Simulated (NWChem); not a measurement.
C2H9AlS; SMILES of its parts S.[AlH]([CH3])[CH3]

```xyz
13

Al    -0.0330    -0.7521     0.5205
H     -0.0227    -0.5982     2.1203
C      1.6285    -1.3106    -0.3861
H      1.7669    -2.4010    -0.2742
H      2.5289    -0.8378     0.0404
H      1.6223    -1.1090    -1.4709
C     -1.7760    -1.0684    -0.3583
H     -2.0677    -2.1281    -0.2452
H     -1.7566    -0.8681    -1.4437
H     -2.5981    -0.4764     0.0792
S      0.1727     1.8295     0.1321
H     -0.2646     1.8947    -1.1457
H     -1.0350     2.1673     0.6356
```
Atoms are numbered in this order, from 1.

All runs: NWChem. Pople sets run with spherical d functions. All runs use the structure optimised with PBE0/def2-SVP. No frequency run checked for a minimum. Vzz is the largest principal value of the second derivative of the potential at the nucleus (NWChem prints the opposite sign); η is the asymmetry. Non-relativistic.

```tsv
level	Vzz Al1 (a.u.)	η Al1	Vzz S11 (a.u.)	η S11
Hartree-Fock/def2-TZVP	1.215	0.15	-2.515	0.73
Hartree-Fock/cc-pVTZ	1.189	0.16	-2.275	0.73
PBE0/6-31G*	0.938	0.07	-2.127	0.66
PBE0/def2-TZVP	…	…	…	0.69
```

Q: What belongs in the gaps?

A: 
- PBE0/def2-TZVP, Vzz Al1 (a.u.): 1.166
- PBE0/def2-TZVP, η Al1: 0.11
- PBE0/def2-TZVP, Vzz S11 (a.u.): -2.301
